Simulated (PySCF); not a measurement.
GeF4, SMILES [F][Ge]([F])([F])[F]. Heavy atoms are numbered as in [F:1][Ge:2]([F:3])([F:4])[F:5].

Coordinates come from a PBE0-D3(BJ)/def2-SVP optimisation. The isomer is the one that the SMILES or the coordinates give; other isomers of the formula were not compared.

These are M06-2X/def2-TZVP in PySCF values and carry that method's errors.

ESP charges are fitted to the potential on shells at 1.4 to 2.0 van der Waals radii. Atomic charges (e), one atom of each kind:

| atom | ESP fit | meta-Löwdin | IAO | Löwdin | Mulliken |
|---|---|---|---|---|---|
| F1 | -0.31 | -0.49 | -0.51 | -0.09 | -0.34 |
| Ge2 | 1.24 | 1.95 | 2.04 | 0.36 | 1.38 |
